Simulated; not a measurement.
Results at the PBE0-D4/def2-TZVP geometry: LUMO energy (ωB97M-V/def2-TZVPP) 1.73 eV; size of the dipole moment (ωB97M-V/def2-TZVPP) 2.24 D; HOMO–LUMO gap (PBE0/def2-TZVPP) 7.98 eV.

Q: Which molecule gave them?
A. `C1[SiH2][Se]1`
B. `[BH2][GeH2][C](C)=N`
C. `C#CC(C)(F)Cl`
D. `COCSC`

A: C. The others give `C1[SiH2][Se]1`: 1.20, 1.77, 6.08; `COCSC`: 2.74, 0.42, 7.54; `[BH2][GeH2][C](C)=N`: -0.68, 1.97, 4.38.

Wall-clock times of runs on species here: PBE0-D4/def2-TZVP vibrational analysis (2 runs), 93 s to 3.2 min each. They ran on 2 to 4 threads of Arm Neoverse V1. Shared hosts; development build.
